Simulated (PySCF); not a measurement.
## Po⁺ (polonium, charge +1): r2SCAN calculation

Configuration: [Xe] 4f14 5d10 6s1 6p3 6d1, high-spin 6D determinant (an excited configuration). Computed with PySCF 2.14 in aug-cc-pVTZ-DK3 (9s8p6d3f, 84 functions), with scalar relativity by spin-free X2C-1e.

* Total energy: -22194.56 hartree
* One-electron energy: -30278.15 hartree
* Hartree (Coulomb) energy: 8496.42 hartree
* Exchange-correlation energy: -412.83 hartree
* ⟨S²⟩: 8.7543
* ⟨L²⟩: 6.013
* Sum of ⟨r⟩: 49.02 bohr
* Sum of ⟨r²⟩: 74.33 bohr²
* Traceless quadrupole moment −½Σ⟨3z² − r²⟩ along its main axis: 5.57 e·bohr²
* Langevin diamagnetic susceptibility: -58.9 ×10⁻⁶ cm³/mol
* Time after the integrals: of the order of 8 core-seconds

```csv
shell,electrons,mean orbital energy (hartree),spread (hartree),"rms radius, mean of both spins (bohr)"
1s α,1,-3415.38396,0,0.0175
1s β,1,-3415.37857,0,0.0175
2s α,1,-617.83946,0,0.0706
2s β,1,-617.83877,0,0.0706
2p α,3,-530.16640,0.00026,0.0654
2p β,3,-530.16411,0.00065,0.0654
3s α,1,-150.79372,0,0.180
3s β,1,-150.79156,0,0.180
3p α,3,-125.57790,0.00116,0.183
3p β,3,-125.57530,0.00124,0.183
3d α,5,-99.20696,0.00115,0.168
3d β,5,-99.20455,0.00133,0.168
4s α,1,-35.69969,0,0.393
4s β,1,-35.69449,0,0.393
4p α,3,-27.34904,0.00238,0.420
4p β,3,-27.34361,0.00256,0.420
4d α,5,-17.50002,0.00244,0.445
4d β,5,-17.49380,0.00300,0.445
5s α,1,-6.88328,0,0.861
4f α,7,-6.88253,0.00248,0.466
4f β,7,-6.87563,0.00277,0.466
5s β,1,-6.86950,0,0.861
5p α,3,-4.49394,0.00404,0.976
5p β,3,-4.48231,0.00549,0.976
5d α,5,-1.73170,0.00598,1.25
5d β,5,-1.69903,0.00769,1.25
6s α,1,-1.11222,0,2.11
6p α,3,-0.63665,0.00738,2.62
6d α,1,-0.20450,0,4.41
```

Spin-orbit coupling is strong in this species (close to jj coupling), so the high-spin LS determinant is a model state, not a physical level. The outer electron is Rydberg-like, and this basis confines it to a smaller radius and binds it less than a complete one would.

Densities and radii are taken from the X2C orbitals without a picture-change correction, which distorts them close to the nucleus.
